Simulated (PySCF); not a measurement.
Cu(IH)H, C3H5CuN2 (singlet state).
Structure used (PBE0-D3(BJ)/def2-SVP), in Å, numbered top down from 1:
```
atom  x, y, z in Å
Cu1   -0.0018   -0.0252   -2.6177
C2     0.0081   -0.0145   -0.6958
N3    -0.8103    0.6541    0.1492
C4    -0.5134    0.4296    1.4759
C5     0.5428   -0.4253    1.4796
N6     0.8308   -0.6707    0.1545
H7    -1.5503    1.2562   -0.1873
H8    -1.0650    0.8806    2.2956
H9     1.0986   -0.8653    2.3023
H10    1.5713   -1.2748   -0.1773
H11   -0.0128   -0.0303   -4.1480
```

Method: TDDFT CAM-B3LYP/def2-SVPD, vertical, gas phase, core orbitals frozen in the response in PySCF.

Kohn–Sham orbitals with the atoms that hold most of them (Löwdin shares over 4%, at most four atoms; ? is withheld):

```csv
orbital,ε (eV),atoms
HOMO-3,-8.16,Cu1 99%
HOMO-2,-8.09,"Cu1 61%, H11 20%, C2 12%"
HOMO-1,-8.06,"Cu1 78%, C5 6%, C4 6%"
HOMO,?,?
LUMO,0.60,"Cu1 35%, C2 28%, N6 13%, N3 13%"
LUMO+1,0.62,"Cu1 26%, C5 13%, C4 13%, H10 11%"
LUMO+2,0.84,"Cu1 56%, H7 11%, H10 11%, C2 4%"
```

Which atoms hold the HOMO, and with what shares?

Cu1 (bonded to C and H) 63%; H11 (bonded to Cu) 32%; C2 (bonded to Cu and 2 N) 4%.

What is the HOMO energy, and the HOMO–LUMO gap?

ε(HOMO) = -6.70 eV; the gap is 7.30 eV (0.2681 hartree).

How does S1 compare with the orbital gap of 7.30 eV?

S1 is at 4.08 eV (f = 0.052), 3.22 eV below the gap, made of HOMO→LUMO (86%), HOMO-2→LUMO (10%). Without the coupling terms of the response equations the lowest excitation would equal the gap.

For S1 the Löwdin share of copper is 63% in HOMO and 35% in LUMO.

Next come S2 at 4.62 eV (f 0.067), HOMO→LUMO+2 (47%), HOMO-3→LUMO (43%); S3 at 4.74 eV (f 0.0020), HOMO-4→LUMO (92%); S4 at 4.81 eV (f 0.072), HOMO-3→LUMO (53%), HOMO→LUMO+2 (34%); S5 at 4.86 eV (f 0.033), HOMO-1→LUMO (54%), HOMO→LUMO+1 (33%).

Timing: the TDDFT CAM-B3LYP/def2-SVPD run behind this (11 atoms in its input) took 63 s of wall time on one thread of Arm Neoverse V1, with a peak memory of 0.98 GiB. The host was shared, so the time is rough.
